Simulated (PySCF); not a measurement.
Gas-phase reaction: 4 (CH3)2SiF2 + 2 C3H7 (i-propyl) = 4 (CH3)3SiF + CH2FCF3

Energies from PySCF, thermal terms from the rigid-rotor harmonic-oscillator model, ideal gas at 1 bar. † marks an energy on the PBE0/def2-TZVP geometry and frequencies; other levels use their own. MP2 freezes the core. Open shells (unrestricted): C3H7 (i-propyl) (multiplicity 2); the rest are closed-shell singlets. MP2 isn't extrapolated to the basis-set limit.

| level | ΔH°(298 K), kJ |
|---|---|
| BLYP/def2-TZVP† | 361 |
| MP2/def2-SVP† | [?] |
| MP2/def2-TZVPP† | 334 |
| PBE/def2-SVP | 219 |
| ωB97M-V/def2-TZVP† | [?] |

### Question
Complete the blanks.

### Answer

- MP2/def2-SVP†, ΔH°(298 K), kJ: 271
- ωB97M-V/def2-TZVP†, ΔH°(298 K), kJ: 308
